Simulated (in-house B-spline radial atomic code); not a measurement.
Ionisation energies with and without relativity, with size and susceptibility from the Dirac run. Dirac energy differences include first-order Breit, QED and recoil terms. NIST's values go from ground level to ground level; the uncertainty of those that are theory runs from under 0.1 % in few-electron ions to several per cent in heavy many-electron ones. Computed with a radial B-spline atomic code at the basis-set limit: non-relativistic Hartree-Fock and Dirac-Hartree-Fock, averages of the configuration (point nuclei without relativity, finite nuclei with it).

| ion | configuration | configuration after | ionisation non-relativistic (eV) | ionisation Dirac Breit and QED (eV) | tabulated value (eV) | radius at density 0.001 (bohr) | diamagnetic susceptibility (10⁻⁶ cm³/mol) |
| --- | --- | --- | --- | --- | --- | --- | --- |
| He | 1s2 | 1s1 | 23.448 | 23.443 | 24.58739 | 2.5 | -1.8766 |
| C | [He] 2s2 2p2 | [He] 2s2 2p1 | ? | ? | ? | ? | ? |
| Ge | [Ar] 3d10 4s2 4p2 | [Ar] 3d10 4s2 4p1 | 6.908 | 6.875 | 7.899435 | 4.504 | -33.075 |
| As | [Ar] 3d10 4s2 4p3 | [Ar] 3d10 4s2 4p2 | 8.391 | 8.356 | 9.78855 | 4.409 | -32.982 |
| Cs | [Xe] 6s1 | [Kr] 4d10 5s2 5p6 | ? | ? | ? | ? | ? |
| Eu | [Xe] 4f7 6s2 | [Xe] 4f7 6s1 | 4.496 | 4.741 | 5.670385 | 5.345 | -69.867 |
| Er | [Xe] 4f12 6s2 | [Xe] 4f12 6s1 | 4.706 | 5.028 | 6.1077 | 5.216 | -63.22 |
| Yb | [Xe] 4f14 6s2 | [Xe] 4f14 6s1 | 4.785 | 5.142 | 6.25416 | 5.166 | -60.871 |
| Os | [Xe] 4f14 5d6 6s2 | [Xe] 4f14 5d6 6s1 | 6.294 | 7.487 | 8.43823 | 4.68 | -53.882 |
| Po | [Xe] 4f14 5d10 6s2 6p4 | [Xe] 4f14 5d10 6s2 6p3 | 8.532 | 8.576 | 8.41807 | 4.748 | -60.791 |
| Pa | [Rn] 5f2 6d1 7s2 | [Rn] 5f2 7s2 | 6.311 | 4.491 | 5.89 | 5.511 | -88.317 |
| Pu | [Rn] 5f6 7s2 | [Rn] 5f6 7s1 | ? | ? | ? | ? | ? |
| No | [Rn] 5f14 7s2 | [Rn] 5f14 7s1 | 4.475 | 5.467 | 6.62621 | 5.073 | -70.2 |

Question: Fill in the row of C.

Answer: ionisation non-relativistic (eV): 9.999; ionisation Dirac Breit and QED (eV): 9.995; tabulated value (eV): 11.26029; radius at density 0.001 (bohr): 3.634; diamagnetic susceptibility (10⁻⁶ cm³/mol): -11.123.

Question: Fill in the row of Cs.

Answer: ionisation non-relativistic (eV): 3.356; ionisation Dirac Breit and QED (eV): 3.475; tabulated value (eV): 3.893906; radius at density 0.001 (bohr): 4.627; diamagnetic susceptibility (10⁻⁶ cm³/mol): -74.134.

Question: Fill in the row of Pu.

Answer: ionisation non-relativistic (eV): 4.207; ionisation Dirac Breit and QED (eV): 4.932; tabulated value (eV): 6.02576; radius at density 0.001 (bohr): 5.328; diamagnetic susceptibility (10⁻⁶ cm³/mol): -81.764.

Cost: 52 timed runs behind this took 0.02 to 2.5 s of wall time each (median 0.21 s), on one thread (processor not recorded).
